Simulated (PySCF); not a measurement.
These compounds are isomers of formula C₄H₇FOSi.

A. SMILES C=C1C[C@H]1O[SiH2]F
B. `O=C(/C=C/F)C[SiH3]`
C. `C[SiH2]/C(F)=C/C=O`
D. `C(=O)=C(F)CC[SiH3]`

Spectrum 1. 1H NMR (400 MHz, computed): δ 3.93 (t, 3H), 2.59 (m, 2H), 1.25 (m, 2H). 13C{1H} NMR (computed): δ 254.1 (C), 124.1 (C), 31.8 (CH2), 11.9 (CH2).

Spectrum 2. 1H NMR (400 MHz, computed): δ 6.21 (br s, 1H), 5.98 (br s, 1H), 4.98 (m, 1H), 4.55 (m, 1H), 4.34 (m, 1H), 1.49 (m, 1H), 1.42 (m, 1H). 13C{1H} NMR (computed): δ 142.8 (C), 114.7 (CH2), 50.7 (CH), 16.1 (CH2).

Spectrum 3. 1H NMR (400 MHz, computed): δ 10.46 (m, 1H), 5.84 (m, 1H), 4.49 (m, 2H), 0.51 (t, 3H). 13C{1H} NMR (computed): δ 195.9 (C), 190.1 (CH), 131.4 (CH), -7.6 (CH3).

Spectrum 4. 1H NMR (400 MHz, computed): δ 8.05 (m, 1H), 6.28 (m, 1H), 3.88 (t, 3H), 2.24 (q, 2H). 13C{1H} NMR (computed): δ 205.1 (C), 176.3 (CH), 116.6 (CH), 31.8 (CH2).

PySCF calculation with coordinates at the GFN2-xTB level and σ from GIAO-PBE0/pcSseg-1; single conformer, in vacuum, non-relativistic, one averaged value for each set of equivalent atoms.

Scale: TMS for 1H, 13C (reference shieldings calculated alike). Splittings of carbon signals by F and P are missing where no couplings were computed. Where no couplings were computed, multiplicities follow the n + 1 count of equivalent neighbours, and m marks all less simple cases (inequivalent or close neighbours, rings, F or P nearby). Shifts are as computed. Against solution values, carbons near 30 ppm lie about +3 ppm off and those near 130 ppm about +5 ppm. Of 1309 compounds with measured shifts, 239 miss one by over three times the rms of a fit or turn the order of signals round; such compounds aren't used in these exercises.

Question: Which spectrum belongs to which compound?

Answer: 1–D, 2–A, 3–C, 4–B.

- Spectrum 1 (D): 4 13C signals; δC 31.8 is an allylic sp3 CH2; δC 11.9 is an sp3 CH2 bonded to Si.
- Spectrum 2 (A): 4 13C signals; δC 142.8 is a fully substituted alkene carbon; δC 114.7 is a terminal =CH2 carbon.
- Spectrum 3 (C): 4 13C signals; δC 195.9 is a β carbon of a C=C–C=O unit; δC 190.1 is an aldehyde carbonyl carbon.
- Spectrum 4 (B): 4 13C signals; δC 205.1 is a ketone carbonyl carbon; δC 176.3 is a β carbon of a C=C–C=O unit.

Time and hardware: 4 timed runs behind this (PBE0/pcSseg-1 NMR shielding; inputs of 14 atoms) took 27 to 55 s of wall time each, on one thread of various Arm Neoverse and Intel Xeon processors. The hosts were shared with other jobs.
